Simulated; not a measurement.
Q: Name a neutral molecule of B, C, N, Si and H with HOMO energy (B3LYP/def2-TZVPP) between -6.80 and -6.50 eV and HOMO–LUMO gap (ωB97M-V/def2-TZVPP) between 8.15 and 8.45 eV (PBE0-D4/def2-TZVP geometry).

A: `B[SiH2][SiH](C)N` (-6.58 eV, 8.44 eV). Other molecules can fit too; these were computed, each in one conformer that needn't be the lowest.

B3LYP here is the variant with VWN-RPA as its local correlation; programs differ in this.

Wall times of runs on this molecule (15 atoms): PBE0-D4/def2-TZVPP single point, 1.6 s; PBE0-D4/def2-TZVP relaxation, 22 s. They ran on 4 threads of AMD EPYC 9R45. The hosts were shared with other jobs. The program was a development build.
